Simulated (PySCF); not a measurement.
# Substituent chemical shifts

Parent skeleton `[GeH3:1][NH:2][GeH3:3]`; one hydrogen on atom 1 is replaced by X. Hydrogens on one atom are averaged.

Theory: shieldings: GIAO PBE0/pcSseg-1, PBE0-D3(BJ)/def2-SVP structure, in PySCF 2.14 (one averaged value for each set of equivalent atoms, relativity neglected, gas phase, a single conformation).

δ = σ(ref) − σ, references computed at the same level: ⁷³Ge (σ = 1330.28 ppm) vs GeMe4; ¹⁵N (σ = 265.67 ppm) against NH3; TMS for ¹H (σ = 31.27 ppm).

Parent (X = H): Ge1 -125.3, N2 -15.8, Ge3 -125.3, H(Ge1) 4.77, H(Ge3) 4.77 ppm. Effects are Δδ = δ(X) − δ(H), positive for deshielding.

(1) Give Δδ (ppm) for X = CH=NMe, C(S)CH3, CH2CN, propynyl, CHCl2.

(2) Which position responds most, and to which substituents?

Answers

(1) 
```
       X                      SMILES    Ge1     N2    Ge3  H(Ge1)  H(Ge3)
  CH=NMe   C/N=[CH]/[GeH2][NH][GeH3]  +49.3  +10.5   +0.3   +0.09   +0.10
 C(S)CH3    C[C](=S)[GeH2][NH][GeH3]  +42.8  +20.7   +1.6   +0.24   +0.19
   CH2CN    N#C[CH2][GeH2][NH][GeH3]  +66.3  +10.8   +7.2   +0.14   +0.24
propynyl      CC#[C][GeH2][NH][GeH3]   +4.6  +14.5  -10.6   +0.06   -0.03
   CHCl2  Cl[CH](Cl)[GeH2][NH][GeH3]  +74.0   +6.8   +4.0   +0.04   +0.18
```

(2) Ge1: from +4.6 ppm with propynyl to +74.0 ppm with CHCl2.

Experimental scales use liquid or dissolved standards, which lie at an offset from isolated NH3 (liquid NH3: subtract about 20 ppm). Unscaled 15N shifts of sp2 nitrogen come out 20 to 40 ppm too high even then.

Run times: 6 timed runs behind this (PBE0/pcSseg-1 NMR shielding; inputs of 10 to 16 atoms) needed 9.3 to 47 s of wall time each (median 32 s), on one thread of Intel Xeon Platinum 8259CL (where recorded). Some hosts were shared with other jobs.
